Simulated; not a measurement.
formamide (CH3NO), singlet, geometry from GFN2-xTB.

Input for the program:
Input:
```yaml
crystal:
  periodic: [false, false, false]
  atoms:
    - {symbol: N, position_ang: [-1.05641616, 0.21385327, 0.11334147]}
    - {symbol: C, position_ang: [0.27617595, 0.30708658, -0.05688787]}
    - {symbol: O, position_ang: [1.03166666, -0.62674585, -0.07930566]}
    - {symbol: H, position_ang: [-1.46659335, -0.69896438, 0.23212765]}
    - {symbol: H, position_ang: [-1.65672911, 1.01799139, 0.12649041]}
    - {symbol: H, position_ang: [0.60784657, 1.35544742, -0.17623582]}
basis:
  gaussian:
    orbitals: def2-SVP
magnetization: {spin_polarized: false}
correlation: {method: ccsd_t}
```

### Question
What does this run give for the number of basis functions, MP2 correlation energy, T1 diagnostic, total energy, coupled-cluster correlation energy (without the perturbative part)?

### Answer

- number of basis functions: 57
- MP2 correlation energy: -0.4805 Eh
- T1 diagnostic: 0.016
- total energy: -169.3210 Eh
- coupled-cluster correlation energy (without the perturbative part): -0.4990 Eh
